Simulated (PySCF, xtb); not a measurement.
C2H8O2Si, SMILES OC[SiH2]OC. One conformer was computed; it need not be the lowest.

Harmonic wavenumbers (cm⁻¹) from GFN2-xTB (xtb) at its own minimum, in rising order: 63, 87, 112, 123, 261, 284, 324, 494, 598, 728, 758, 780, 799, 828, 1059, 1113, 1133, 1135, 1159, 1267, 1329, 1416, 1471, 1480, 1488, 2156, 2246, 2884, 2954, 2967, 2992, 2995, 3571.

### Question
What does PBE0-D3(BJ)/def2-SVP in PySCF give at its own minimum? (The exact figures need the calculation; the answer reports its results.)

### Answer
59, 96, 106, 117, 230, 300, 323, 500, 720, 729, 777, 849, 902, 975, 1095, 1146, 1177, 1180, 1226, 1291, 1376, 1451, 1475, 1477, 1478, 2185, 2219, 3007, 3021, 3083, 3120, 3136, 3879. Paired by order, the mean absolute difference is 55 cm⁻¹ and the zero-point energies are 61.6 and 63.9 kcal/mol.
